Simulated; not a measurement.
`[CH3][In]([F])[TeH]` + HI → `[CH3][In]([F])[I]` + H₂Te at 500 K and 1 bar (ligand exchange at the In–Te bond).

Program: an electronic-structure code. Geometries: PBE0-D4/def2-TZVP. ΔE: electronic, gas phase. CBS: MP2 limit from def2 TZ/QZ plus the TZ coupled-cluster correction, frozen cores. Elements past krypton have def2 core potentials. For I, In, Te outer-core shells are correlated without core-valence functions, which leaves a few kJ/mol of doubt a bond.

```csv
species,CCSD(T)/CBS energy (Eh),H − E (kJ/mol),S (J/(mol·K))
`[CH3][In]([F])[TeH]`,-597.86453,162.6,457.2
HI,-298.03592,28.6,221.6
`[CH3][In]([F])[I]`,-626.99744,140.8,438.6
H₂Te,-268.91024,48.9,247.6
```

H − E and S are ideal-gas, rigid-rotor, harmonic terms from PBE0-D4/def2-TZVP. 1 Eh = 2625.50 kJ/mol, R = 8.31446 J/(mol·K).

**Question.** By hand: ΔE, ΔH, ΔS and ΔG.

**Answer.** ΔE = (-626.99744) + (-268.91024) − (-597.86453) − (-298.03592) = -0.00723 Eh = -19.0 kJ/mol. Δ(H − E) = 140.8 + 48.9 − 162.6 − 28.6 = -1.5, so ΔH = -20.5 kJ/mol. ΔS = 438.6 + 247.6 − 457.2 − 221.6 = 7.4 J/(mol·K). ΔG = -20.5 − 500 × (7.4)/1000 = -24.2 kJ/mol.

**Question.** By hand: the equilibrium constant, and the temperature at which ΔG would vanish if ΔH and ΔS stayed fixed.

**Answer.** log₁₀ K = −ΔG/(RT ln 10) = 2.5. ΔH and −TΔS have one sign here, so there is no such temperature.

The number of gas molecules stays the same, so ΔS is small and ΔH decides. A doubt of 5 kJ/mol in ΔE shifts log₁₀ K by 0.5 here. Modes under 60 cm⁻¹, often nearly free rotors, make the harmonic entropy too high. These are equilibria of isolated gas molecules and say nothing of rates. Largest T1 diagnostic: 0.014 (customary marks: 0.02 for closed shells, 0.045 for open ones).

Wall-clock times of runs on species here (2 to 8 atoms): PBE0-D4/def2-TZVP relaxation (4 runs), 1.4 to 29 s each; PBE0-D4/def2-TZVP vibrational analysis (4 runs), 1.5 s to 1.9 min each. They ran on 2 to 4 threads (processor not recorded). The program was a development build.
